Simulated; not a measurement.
The gradient vanishes at this geometry of SiF3(CH3).

```xyz
8

Si    -0.8434     0.0000    -0.0451
C      1.0014     0.0000     0.0536
H      1.3320     0.0000     1.1010
H      1.4144    -0.8905    -0.4392
H      1.4144     0.8905    -0.4392
F     -1.4000     1.2843    -0.8175
F     -1.5188     0.0000     1.4038
F     -1.3999    -1.2843    -0.8175
```
Charge 0, spin multiplicity 1.

Task: Is this stationary point a minimum or a saddle point for PBE/def2-TZVP, restricted? Give the evidence from the Hessian.

Result: First-order saddle, 129i cm⁻¹. Harmonic wavenumbers (cm⁻¹): 129i, 220, 220, 311, 311, 369, 667, 768, 768, 863, 942, 942 (the lowest ones). The lowest imaginary mode moves mainly H4, H5, H3. Stepping along it and relaxing lowers the energy by 1.00 kcal/mol: the bonds are kept, in a shape that is tetrahedral (that point against this one: another conformation, F–Si–C–H torsions 60° against 0/120°), and the point group is then C3v (minimum).
